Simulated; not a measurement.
Program: an electronic-structure code. Geometries: PBE0-D4/def2-TZVP. ΔE: electronic, gas phase. CCSD(T)/CBS adds triple-zeta CCSD(T) − MP2 to the extrapolated MP2 energy (def2 sets, frozen cores). This one scheme is used for every species. DFT in def2-TZVPP. B3LYP here is the variant with VWN-RPA as its local correlation; programs differ in this. def2 core potentials past Kr. For In outer-core shells are correlated without core-valence functions, which leaves a few kJ/mol of doubt a bond. Each species was taken in one conformer, which may not be the lowest.

`[CH3][In]([OH])[Cl]` + `CCO` → `CC[O][In]([CH3])[Cl]` + H₂O  (ligand exchange at the In–O bond)

`[CH3][In]([OH])[Cl]`:

Cartesian coordinates in Å:
```
C -1.123 0.212 0.753
In 0.493 -0.469 -0.459
O 2.089 0.505 -1.103
Cl 0.606 -2.652 -1.258
H -1.549 1.118 0.321
H -1.880 -0.567 0.805
H -0.754 0.434 1.754
H 2.118 1.420 -0.813
```

`CCO`:

```xyz
9

C     0.430   -0.006    0.806
C    -0.087   -0.337   -0.577
O    -1.281    0.349   -0.896
H     1.324   -0.591    1.036
H    -0.329   -0.220    1.561
H     0.699    1.052    0.882
H    -0.335   -1.399   -0.645
H     0.689   -0.139   -1.330
H    -1.109    1.292   -0.838
```

`CC[O][In]([CH3])[Cl]`:

Z-matrix (Å, degrees):
```
C
C 1 1.513
H 1 1.094 2 110.9
H 1 1.095 2 110.7 3 -119.4
H 1 1.092 2 110.5 3 120.3
O 2 1.409 1 112.2 3 -175.7
H 2 1.097 1 109.7 3 -57.0
H 2 1.099 1 109.4 3 59.9
In 6 1.972 2 122.9 1 -79.9
C 9 2.121 6 126.7 2 174.6
Cl 9 2.345 6 110.0 2 -7.2
H 10 1.089 9 109.9 6 -2.6
H 10 1.090 9 108.9 6 118.0
H 10 1.090 9 109.0 6 -123.2
```

H₂O:

Z-matrix (Å, degrees):
```
O
H 1 0.960
H 1 0.960 2 105.1
```

```
             level  ΔE (kJ/mol)  difference from CCSD(T)/CBS
            PBE-D4         -7.3                          4.5
         r2SCAN-D4         -6.8                          5.0
          B3LYP-D4         -8.6                          3.2
           ωB97X-V         -5.4                          6.4
           ωB97M-V         -5.7                          6.1
            B2PLYP         -3.6                          8.2
               PBE         -1.2                         10.6
            r2SCAN         -4.8                          7.0
              PBE0         -1.1                         10.7
             B3LYP          1.1                         12.9
     HF/def2-TZVPP          3.2                         15.0
    MP2/def2-TZVPP        -11.2                          0.6
    MP2/def2-QZVPP        -12.5                         -0.7
SCS-MP2/def2-QZVPP         -8.8                          3.0
      HF/CBS(def2)          2.8                         14.6
     MP2/CBS(def2)        -13.3                         -1.5
       CCSD(T)/CBS        -11.8                            0
```

Largest T1 diagnostic among the species: 0.014.

In def2-TZVPP, CCSD(T) changes the Hartree–Fock value by −12.9 kJ/mol (the triples alone add −2.3 kJ/mol) and MP2 changes it by −14.4 kJ/mol. The D4 term adds −9.7 kJ/mol with B3LYP and −5.7 kJ/mol with PBE0; it sums over pairs of atoms, weighted by their polarisabilities, and B3LYP, whose exchange is more repulsive, gets the larger term.

CCSD(T)/CBS has its own doubt, a few kJ/mol and more with outer-core shells, so smaller differences from it don't rank the levels.

Wall times of runs on species here (3 to 14 atoms): CCSD(T)/def2-QZVPP single point, 1.4 s on 2 threads; PBE0-D4/def2-TZVPP single point (4 runs), 0.2 to 2.2 s each on 2 to 4 threads, plus one NVIDIA H100 GPU for one of the runs; r2SCAN-D4/def2-TZVPP single point (4 runs), 0.45 to 3.2 s each on 2 to 4 threads, plus one NVIDIA H100 GPU for one of the runs; wB97M-V/def2-TZVPP single point (4 runs), 0.55 to 7 s each on 2 to 4 threads, plus one NVIDIA H100 GPU for one of the runs; PBE0-D4/def2-TZVP relaxation (4 runs), 0.8 to 42 s each on 2 to 4 threads, plus one NVIDIA H100 GPU for one of the runs; PBE0-D4/def2-TZVP vibrational analysis (3 runs), 0.8 to 63 s each on 2 to 4 threads. They ran on AMD EPYC 7R13 or AMD EPYC 9R45 (where recorded). Some hosts and some GPUs were shared, so the times are rough. The program was a development build.
